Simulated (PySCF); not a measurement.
Species: C7H17FN (charge +1).
Structure used (GFN2-xTB), in Å, numbered top down from 1:
```
atom  x, y, z in Å
C1    -1.4227    1.4473   -0.3247
C2    -0.8451    0.0607   -0.5842
C3    -1.9760   -0.9626   -0.5774
N4     0.2814   -0.3082    0.3797
C5     0.8925   -1.5889   -0.0350
C6    -0.2217   -0.4668    1.7590
C7     1.3397    0.7481    0.4240
C8     2.1150    1.0072   -0.8654
F9     1.3185    1.5823   -1.8156
H10   -2.2586    1.5878   -1.0050
H11   -1.8095    1.5555    0.6847
H12   -0.7179    2.2444   -0.5388
H13   -0.3888    0.0619   -1.5769
H14   -2.5872   -0.8893    0.3180
H15   -2.6226   -0.7438   -1.4233
H16   -1.6358   -1.9855   -0.7013
H17    0.2338   -2.4201    0.2023
H18    1.8305   -1.7411    0.4964
H19    1.0845   -1.5971   -1.1056
H20    0.5852   -0.7958    2.4114
H21   -0.6094    0.4758    2.1369
H22   -1.0122   -1.2115    1.7878
H23    0.8752    1.6820    0.7437
H24    2.0693    0.4541    1.1818
H25    2.5439    0.1045   -1.3086
H26    2.9169    1.7214   -0.6508
```

Structure optimised with GFN2-xTB, isolated species.

Take the most abundant isotopes and a rigid rotor. The values belong to one conformer with, in the numbering `[CH3:1][CH:2]([CH3:3])[N+:4]([CH3:5])([CH3:6])[CH2:7][CH2:8][F:9]`, C1–C2–N4–C5 -173°, C2–N4–C7–C8 -64°, N4–C7–C8–F9 69°.

**Question.** What are A, B and C (MHz)?

**Answer.** Ia = 257.05, Ib = 382.91, Ic = 469.77 u·Å²; 505379 MHz·u·Å²/I gives A = 1966, B = 1320, C = 1076 MHz.

**Question.** Classify the top.

**Answer.** An asymmetric top; Ray's κ = -0.452.

**Question.** Is it planar, by Δ = Ic − Ia − Ib?

**Answer.** Not planar: Δ = Ic − Ia − Ib = -170.18 u·Å². For a rigid frame Δ = −2 Σ m c², so Σ m c² = 85.09 u·Å² lies off the ab plane: 28.24 from hydrogen and 56.85 from heavier atoms. The atom farthest from that plane is 2.00 Å away.

**Question.** Give the other two planar moments, Paa and Pbb, and the rms extents of the mass along the axes.

**Answer.** Paa = Σ m a² = (Ib + Ic − Ia)/2 = 297.81 and Pbb = Σ m b² = (Ia + Ic − Ib)/2 = 171.96 u·Å². With the mass M = 134.13 u, the rms extents √(P/M) along a, b and c are 1.49, 1.13, 0.80 Å.

No GFN2-xTB frequencies stand behind this structure, so it isn't proved a minimum. Constants of a rigid frame at the computed geometry: no zero-point averaging, no centrifugal distortion.

The PBE0/pcSseg-1 NMR shielding run behind this (26 atoms in its input) took 48 s (wall time) on one thread (processor not recorded).
